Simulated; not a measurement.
Someone proposes this structure and relaxes it. Cl4HSi2 (intended: SMILES Cl[SiH][Si](Cl)(Cl)Cl), torsions set: Cl1-Si2-Si3-Cl4 = 90 deg.

```xyz
7

Cl     2.5637    -1.1987    -0.0483
Si     1.2494     0.1786    -0.7149
Si    -0.8665    -0.0330     0.1626
Cl    -1.3627     0.9412     1.8831
Cl    -1.2874    -1.9938     0.5057
Cl    -2.1676     0.6138    -1.2624
H      1.8708     1.4920    -0.5257
```
Charge 0, spin multiplicity 2.

Question: Does this structure survive relaxation with PBE0/def2-TZVP, unrestricted, and what comes out?

Answer: After 14 energy evaluations the energy has fallen by 8.36 kJ/mol and the intended bonds are there. The end point (C1): minimum. The set torsions now read 59°.

Final geometry:
```xyz
7

Cl     2.6107    -0.8931     0.4890
Si     1.2632     0.0334    -0.7491
Si    -0.8916    -0.1130     0.1301
Cl    -1.0759     0.7144     1.9873
Cl    -1.4634    -2.0654     0.2424
Cl    -2.1345     0.8781    -1.1524
H      1.6913     1.4456    -0.9471
```

At the end point <S²> = 0.75. Bonds are judged by distance (1.2 times the sum of covalent radii, 1.32 for bridging hydrogen, 1.5 where pieces are held stiffly; atoms across a flat four-ring of two O, N, S or halogen bridges, and doubly bridged s-block atoms, are not joined).
